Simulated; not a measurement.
Someone meant to run MP2/3-21G on F$_{3}$Si (SMILES F[Si](F)F), doublet, geometry from GFN2-xTB.

The input:
Input:
```yaml
crystal:
  periodic: [false, false, false]
  atoms:
    - {symbol: Si, position: [0.25525364, 0.24331611, 0.24315598]}
    - {symbol: F, position_ang: [-0.69074141, -0.73372896, 1.06805322]}
    - {symbol: F, position_ang: [-0.73927609, 1.06837931, -0.68429241]}
    - {symbol: F, position_ang: [1.03295628, -0.71314208, -0.76200346]}
basis:
  gaussian:
    orbitals: 3-21G.json
magnetization: {spin_polarized: true, initial_magnetization: 1}
correlation: {method: mp2}
```
The basis file holds 3-21G in the JSON format of the Basis Set Exchange.

Output, abridged:

```
Error: invalid value for `crystal.atoms`: an atom of a molecule in open space has symbol and position_ang alone
```

Question: Diagnose this run.

Answer: position was typed without its unit. The program stops before any SCF cycle: `Error: invalid value for 'crystal.atoms': an atom of a molecule in open space has symbol and position_ang alone`. Mend: position_ang.
```diff
   atoms:
-    - {symbol: Si, position: [0.25525364, 0.24331611, 0.24315598]}
+    - {symbol: Si, position_ang: [0.25525364, 0.24331611, 0.24315598]}
```
The mended run converges to -584.62972 Eh.
